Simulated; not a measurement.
`CN[SiH](N)O` + `N=C=S` → `CN=C=S` + `N[SiH](N)O`  (substitution at a C–N bond)

Gas-phase electronic energies from the program, PBE0-D4/def2-TZVP geometries. CCSD(T)/CBS is the MP2 limit (def2-TZVPP, def2-QZVPP) plus CCSD(T) − MP2 in def2-TZVPP, frozen cores. This one scheme is used for every species. Functionals use def2-TZVPP. B3LYP here is the variant with VWN-RPA as its local correlation; programs differ in this. One conformer a species, not always the lowest.

`CN[SiH](N)O`:

Cartesian coordinates in Å:
```
C 1.573 0.172 1.089
N 0.991 -0.194 -0.180
Si -0.658 -0.428 -0.511
N -1.536 0.836 0.221
O -0.657 -0.543 -2.159
H 2.031 -0.677 1.612
H 0.796 0.579 1.738
H 2.338 0.947 0.972
H 1.648 -0.535 -0.862
H -1.321 -1.655 0.022
H -2.474 0.695 0.555
H -1.330 1.807 0.052
H -1.401 -1.004 -2.548
```

`N=C=S`:

Cartesian coordinates in Å:
```
N -0.625 -0.200 0.511
C 0.204 0.288 -0.203
S 1.220 1.059 -1.106
H -0.800 -1.146 0.798
```

`CN=C=S`:

```xyz
7

C     0.869   -0.432   -0.170
N    -0.225    0.441    0.001
C    -1.337    0.744    0.252
S    -2.803    1.233    0.572
H     0.622   -1.436    0.186
H     1.733   -0.062    0.386
H     1.142   -0.488   -1.226
```

`N[SiH](N)O`:

Cartesian coordinates in Å:
```
N -1.087 0.719 0.652
Si 0.444 0.089 0.212
N 0.112 -1.472 -0.390
O 1.144 1.204 -0.780
H -1.175 1.690 0.904
H -1.730 0.146 1.174
H 1.476 -0.087 1.262
H -0.638 -1.639 -1.040
H 0.843 -2.159 -0.476
H 0.612 1.510 -1.517
```

Q: Is it downhill or uphill in electronic energy at CCSD(T)/CBS, and by how much? (An estimate is asked.)

A: the program gave: Downhill: ΔE = -0.26 eV.

Q: What do these levels give: B3LYP-D4, ωB97X-V, B2PLYP, PBE, HF/def2-TZVPP, CCSD(T)/def2-TZVPP? (An estimate is asked.)

A: Computed: B3LYP-D4 -0.26, ωB97X-V -0.26, B2PLYP -0.29, PBE -0.27, HF/def2-TZVPP -0.35, CCSD(T)/def2-TZVPP -0.25 eV.

Largest T1 diagnostic among the species: 0.019.

The D4 term adds +0.04 eV with B3LYP and +0.02 eV with PBE0; it sums over pairs of atoms, weighted by their polarisabilities, and B3LYP, whose exchange is more repulsive, gets the larger term. In def2-TZVPP, CCSD(T) changes the Hartree–Fock value by +0.10 eV (the triples alone add +0.02 eV) and MP2 changes it by +0.05 eV.

Wall-clock times of runs on species here (4 to 13 atoms): PBE0-D4/def2-TZVPP single point (4 runs), 1.6 to 3.6 s each on 2 to 4 threads; wB97X-V/def2-TZVPP single point (4 runs), 5.5 to 10 s each on 2 to 4 threads; PBE0-D4/def2-TZVP relaxation (4 runs), 17 to 48 s each on 2 to 4 threads; PBE0-D4/def2-TZVP vibrational analysis (3 runs), 20 s to 2.7 min each on 2 threads. They ran on AMD EPYC 7R13 or Arm Neoverse V1 (where recorded). Some hosts were shared, and the program was a development build.
